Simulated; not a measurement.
Reactions of GeH8OSi2 (`[OH][GeH]([SiH3])[SiH3]`).

Gas-phase electronic energies from the program, PBE0-D4/def2-TZVP geometries. CCSD(T)/CBS is the MP2 limit (def2-TZVPP, def2-QZVPP) plus CCSD(T) − MP2 in def2-TZVPP, frozen cores. This one scheme is used for every species, atoms too. Functionals use def2-TZVPP. Open shells (•) are unrestricted, without spin–orbit coupling. Spin–orbit coupling would lower the free atoms: a little for O, Si; clearly for Ge. Bonds to Ge, Mg are less sure, by a few kJ/mol each and by 10 to 20 or more in all where they break to atoms, as the def2 sets lack core-valence functions. Scalar relativity is left out up to krypton. One conformer a species, not always the lowest.

| reaction | CCSD(T)/CBS(def2) (kcal/mol) |
| --- | --- |
| `[OH][GeH]([SiH3])[SiH3]` + `CCSS` → `[OH][GeH2][SiH3]` + `CCSS[SiH3]` | ? |
| `[OH][GeH]([SiH3])[SiH3]` + `[OH][Mg][N]([SiH3])[SiH3]` → `[SiH3][O][Mg][N]([SiH3])[SiH3]` + `[OH][GeH2][SiH3]` | -25.2 |
| `[OH][GeH]([SiH3])[SiH3]` → `O[SiH2][SiH2][GeH3]` | -12.9 |
| `[OH][GeH]([SiH3])[SiH3]` + `BO` → `BO[SiH3]` + `[OH][GeH2][SiH3]` | -14.6 |
| `[OH][GeH]([SiH3])[SiH3]` + H₂S → `[OH][GeH]([SiH3])[SH]` + SiH₄ | ? |
| `[OH][GeH]([SiH3])[SiH3]` + H–F → `[OH][GeH]([F])[SiH3]` + SiH₄ | -13.4 |
| `[OH][GeH]([SiH3])[SiH3]` → `O[SiH]([SiH3])[GeH3]` | -11.0 |
| `[OH][GeH]([SiH3])[SiH3]` + H₂ → `[SiH3][GeH2][SiH3]` + H₂O | ? |
| `[OH][GeH]([SiH3])[SiH3]` → Ge• + 8 H• + O• + 2 Si• | 851.4 |
| `[OH][GeH]([SiH3])[SiH3]` + `[CH3][AlH2]` → `[AlH2][CH2][SiH3]` + `[OH][GeH2][SiH3]` | 1.9 |

(1) Fill in the missing values. (Estimate.)

Largest T1 diagnostic: 0.014, for `BO`.

Results:

(1) The program gave: `[OH][GeH]([SiH3])[SiH3]` + `CCSS` → `[OH][GeH2][SiH3]` + `CCSS[SiH3]`: -9.5 kcal/mol; `[OH][GeH]([SiH3])[SiH3]` + H₂S → `[OH][GeH]([SiH3])[SH]` + SiH₄: -11.0 kcal/mol; `[OH][GeH]([SiH3])[SiH3]` + H₂ → `[SiH3][GeH2][SiH3]` + H₂O: -3.2 kcal/mol.

Wall-clock times of runs on species here (2 to 15 atoms): PBE0-D4/def2-TZVPP single point (20 runs), 0.05 to 12 s each on 2 to 4 threads, plus one NVIDIA H100 GPU for one of the runs; PBE0-D4/def2-TZVP vibrational analysis (17 runs), 0.15 s to 9.5 min each on 2 to 4 threads, plus one NVIDIA H100 GPU for one of the runs. They ran on various Arm Neoverse and Intel Xeon processors (where recorded). Some hosts and some GPUs were shared with other jobs. The program was a development build.
